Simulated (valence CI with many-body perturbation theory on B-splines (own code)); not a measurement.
Results of a calculation; reference values are marked as such.
## Ladder of approximations for Rf62+

Level of theory: valence CI with perturbative core correlation (CI+MBPT): six valence electrons over a frozen Dirac-Fock core [Kr], a basis of 7 s, 7 p, 8 d, 6 f, 4 g, 1 h functions for each j, with the one-electron correlation potential Σ1 (screened to all orders), the two-electron term Σ2, the three-electron term Σ3, Breit, model QED; selected single and double excitations, second order for the rest, scaled by the run's own slope (own B-spline code, finite nucleus).

No measured spectrum was set against this ion. As an estimate, large intervals hold to a few tenths of a per cent, small ones and those within an open d or f shell to about a per cent. Among the levels kept, up to 680 cm⁻¹ of a level comes from second order outside the variational space, and about a tenth of that is noise between levels of different J, which matters for small intervals. The list stops below the first excitations out of the core. Only levels of the ground parity were solved; by the run's estimate the other parity begins above the list, which can be wrong where configurations are misplaced.

Each rung adds one term. CI alone is the Dirac-Coulomb CI over the frozen core; QED comes last and gives the full result, which names the levels. Energies are above (4d3/2^4 4d5/2^2) J=4 on the same rung, in eV.

Levels are named by their leading jj configuration (3d3/2^4 stands for four electrons in 3d with j = 3/2), which in mixed levels can hold well under half, so a name can repeat and another be missing. Letters in brackets count levels of one name in rising energy.

```
                    Level  CI alone
    (4d3/2^4 4d5/2^2) J=2      4.80
    (4d3/2^4 4d5/2^2) J=0     17.03
(4d3/2^3 4d5/2^3) J=3 [a]    102.31
(4d3/2^3 4d5/2^3) J=4 [a]    102.90
(4d3/2^3 4d5/2^3) J=1 [a]    105.19
    (4d3/2^3 4d5/2^3) J=5    108.90
    (4d3/2^3 4d5/2^3) J=6    109.68
(4d3/2^3 4d5/2^3) J=2 [a]    112.67
(4d3/2^3 4d5/2^3) J=3 [b]    113.96
    (4d3/2^3 4d5/2^3) J=0    118.61
(4d3/2^3 4d5/2^3) J=1 [b]    122.31
(4d3/2^3 4d5/2^3) J=4 [b]    123.31
(4d3/2^3 4d5/2^3) J=3 [c]    123.67
(4d3/2^3 4d5/2^3) J=2 [b]    123.68
(4d3/2^2 4d5/2^4) J=2 [a]    208.04
    (4d3/2^2 4d5/2^4) J=0    209.25
```

Q: What do these energies become with core correlation, Breit and QED?

A: (4d3/2^4 4d5/2^2) J=2 4.92 (+0.118); (4d3/2^4 4d5/2^2) J=0 17.58 (+0.546); (4d3/2^3 4d5/2^3) J=3 [a] 101.97 (-0.338); (4d3/2^3 4d5/2^3) J=4 [a] 102.26 (-0.633); (4d3/2^3 4d5/2^3) J=1 [a] 105.08 (-0.104); (4d3/2^3 4d5/2^3) J=5 107.53 (-1.367); (4d3/2^3 4d5/2^3) J=6 107.91 (-1.778); (4d3/2^3 4d5/2^3) J=2 [a] 111.81 (-0.854); (4d3/2^3 4d5/2^3) J=3 [b] 112.95 (-1.010); (4d3/2^3 4d5/2^3) J=0 117.56 (-1.044); (4d3/2^3 4d5/2^3) J=1 [b] 121.58 (-0.730); (4d3/2^3 4d5/2^3) J=4 [b] 122.00 (-1.307); (4d3/2^3 4d5/2^3) J=3 [c] 122.53 (-1.143); (4d3/2^3 4d5/2^3) J=2 [b] 122.74 (-0.943); (4d3/2^2 4d5/2^4) J=2 [a] 207.31 (-0.735); (4d3/2^2 4d5/2^4) J=0 208.81 (-0.433).

Q: How does the ionisation energy move along the ladder, and which term matters most?

A: CI alone 4199.6, + Σ1 4202.4, + Σ2 4207.3, + Σ3 4207.1, + Breit 4204.5, + QED 4204.5 eV. The largest step is Σ2, 4.8 eV. NIST lists 4203 ± 15 eV (theoretical).

Run time: the calculation behind this took 19 min of wall time on one thread of Intel Xeon at 2.3 GHz. The host was shared, so the time is rough.
